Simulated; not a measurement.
Isolated molecules relaxed with PBE0-D4/def2-TZVP; ΔE leaves out vibrations. CCSD(T)/CBS is the MP2 limit (def2-TZVPP, def2-QZVPP) plus CCSD(T) − MP2 in def2-TZVPP, frozen cores. Functionals use def2-TZVPP. B3LYP here is the variant with VWN-RPA as its local correlation; programs differ in this. def2 core potentials past Kr. For Ga, Sn outer-core shells are correlated without core-valence functions, which leaves a few kJ/mol of doubt a bond. Scalar relativity is left out up to krypton. Each species was taken in one conformer, which may not be the lowest.

Reaction (redistribution): `FC1=C[SiH]1[GaH2]` + `[OH][SnH3]` → `[GaH2][SnH3]` + `O[SiH]1C=C1F`

Question: Is it downhill or uphill in electronic energy at CCSD(T)/CBS, and by how much? (An estimate is asked.)

Answer: Computed: Downhill: ΔE = -131.3 kJ/mol.

Question: What do these levels give: BLYP-D4, PBE0-D4, B3LYP-D4, r2SCANh-D4, BHLYP-D4, B3LYP, MP2/def2-SVP, HF/def2-TZVPP, MP2/def2-TZVPP, SCS-MP2/def2-TZVPP, MP2/def2-QZVPP, MP2/CBS(def2)? (Best estimate.)

Answer: the program gave: BLYP-D4 -121.2, PBE0-D4 -130.5, B3LYP-D4 -131.0, r2SCANh-D4 -134.7, BHLYP-D4 -142.5, B3LYP -132.6, MP2/def2-SVP -127.1, HF/def2-TZVPP -150.0, MP2/def2-TZVPP -137.2, SCS-MP2/def2-TZVPP -133.9, MP2/def2-QZVPP -136.3, MP2/CBS(def2) -136.3 kJ/mol.

Largest T1 diagnostic among the species: 0.015.

At CCSD(T), def2-SVP lies +4.7 kJ/mol from the extrapolated value and def2-TZVPP −0.9 kJ/mol. In def2-TZVPP, CCSD(T) changes the Hartree–Fock value by +17.8 kJ/mol (the triples alone add +4.6 kJ/mol) and MP2 changes it by +12.8 kJ/mol. From PBE to PBE0 (25 % exact exchange), in def2-TZVPP and without D4, ΔE moves by −10.7 kJ/mol.

Wall-clock times of runs on species here (6 to 9 atoms): BLYP-D4/def2-TZVPP single point (4 runs), 0.65 to 2.3 s each on 2 to 4 threads; CCSD(T)/def2-SVP single point (4 runs), 0.7 to 8 s each on 2 to 4 threads; PBE0-D4/def2-TZVP relaxation (4 runs), 5.5 to 79 s each on 2 to 4 threads; CCSD(T)/def2-QZVPP single point, 1.9 min on 4 threads. They ran on Arm Neoverse V1 or Arm Neoverse V2. The hosts were shared, and the program was a development build.
